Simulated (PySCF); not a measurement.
**Ionisation energy of No⁶⁸⁺ by level of theory**

No⁶⁸⁺ [Ar] 3d10 4s2 4p4 [4p1/2^2 4p3/2^2, M_J = 2] → No⁶⁹⁺ [Ar] 3d10 4s2 4p3 [4p1/2^2 4p3/2^1, M_J = 3/2], as a difference of total energies. Calculation: PySCF 2.14, in an uncontracted even-tempered set (15 s from 14 bohr⁻², ratio 2.8; 14 p from 18 bohr⁻², ratio 2.8; 8 d from 31 bohr⁻², ratio 2.8; 4 f from 74 bohr⁻², ratio 3); the two-component X2C-1e Hamiltonian. Correlated levels: [Ne] frozen; the 66 highest virtual spinors dropped. "Screened" scales the spin-orbit matrix elements by Boettger's factors to mimic the two-electron term; Breit and QED terms are absent.

```
                    method  ionisation energy (eV)
           GHF (spin-free)                  5146.2
          GMP2 (spin-free)                  5147.6
 GHF (screened spin-orbit)                  5018.6
GMP2 (screened spin-orbit)                  5019.5
```

Breit and QED terms and the two-electron picture change are absent.

The spin-free rows relax to the high-spin LS determinant and lack the spin-orbit shift.

The labels give the starting determinants; with spin-orbit coupling the two ends relaxed to ⟨J²⟩ = 6.00, ⟨L²⟩ = 3.55, ⟨S²⟩ = 1.60 and ⟨J²⟩ = 3.75, ⟨L²⟩ = 2.84, ⟨S²⟩ = 1.65.

For comparison: 5030 ± 50 eV (theoretical estimate listed by NIST; NIST Atomic Spectra Database, ionization energies).
